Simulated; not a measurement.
All-electron atom: Pm+ in [Kr] 4d10 4f5 5s1.5 5p6 6s1 5f0.5 (fractional occupations, a model configuration). All-electron calculation, scalar-relativistic Kohn-Sham, PBE, spin-polarised, spherical densities, point nucleus; open shells are filled with parallel spins first (spin-orbit coupling, left out, can overturn this in heavy ions). Program: a radial shooting solver on a logarithmic mesh with Libxc functionals.

Unscreened Slater integrals over Kohn-Sham orbitals (eV). They are taken over the spin-up orbitals. Empty in this configuration: 5d.

integral,value
"F0(5f,5f)",2.6816
"F2(5f,5f)",1.4322
"F4(5f,5f)",0.94088
"F6(5f,5f)",0.69082
"F0(5f,6s)",3.3727
"G3(5f,6s)",0.43331
"F0(5f,4f)",3.4845
"F2(5f,4f)",0.15439
"F4(5f,4f)",0.043500
"F6(5f,4f)",0.025395
"G0(5f,4f)",0.050351
"G2(5f,4f)",0.042243
"G4(5f,4f)",0.028802
"G6(5f,4f)",0.021242
"F0(5f,5p)",3.4538
"F2(5f,5p)",0.28377
"G2(5f,5p)",0.024156
"G4(5f,5p)",0.018707
"F0(5f,5d)",3.4238
"F2(5f,5d)",0.58825
"F4(5f,5d)",0.22759
"G1(5f,5d)",0.26349
"G3(5f,5d)",0.16036
"G5(5f,5d)",0.11257
"F0(6s,6s)",6.6599
"F0(6s,4f)",8.5938
"G3(6s,4f)",0.39949
"F0(6s,5p)",8.1992
"G1(6s,5p)",0.68077
"F0(6s,5d)",7.5825
"G2(6s,5d)",2.3253
"F0(4f,4f)",25.531
"F2(4f,4f)",11.770
"F4(4f,4f)",7.3135
"F6(4f,4f)",5.2416
"F0(4f,5p)",17.395
"F2(4f,5p)",6.3939
"G2(4f,5p)",3.7210
"G4(4f,5p)",2.7994
"F0(4f,5d)",12.352
"F2(4f,5d)",3.2963
"F4(4f,5d)",1.6719
"G1(4f,5d)",1.8753
"G3(4f,5d)",1.4148
"G5(4f,5d)",1.0536
"F0(5p,5p)",14.818
"F2(5p,5p)",7.9868
"F0(5p,5d)",11.419
"F2(5p,5d)",5.3381
"G1(5p,5d)",6.1148
"G3(5p,5d)",3.7601
"F0(5d,5d)",9.6831
"F2(5d,5d)",4.9798
"F4(5d,5d)",3.2632

Derived for the open shells (J is the average intra-shell exchange parameter used in DFT+U). 4f: F4/F2 = 0.621, F6/F2 = 0.445, J = (286 F2 + 195 F4 + 250 F6)/6435 = 0.9484 eV. 5f: F4/F2 = 0.657, F6/F2 = 0.482, J = (286 F2 + 195 F4 + 250 F6)/6435 = 0.1190 eV.

Run time: the run behind this needed 0.32 s on one thread (processor not recorded).
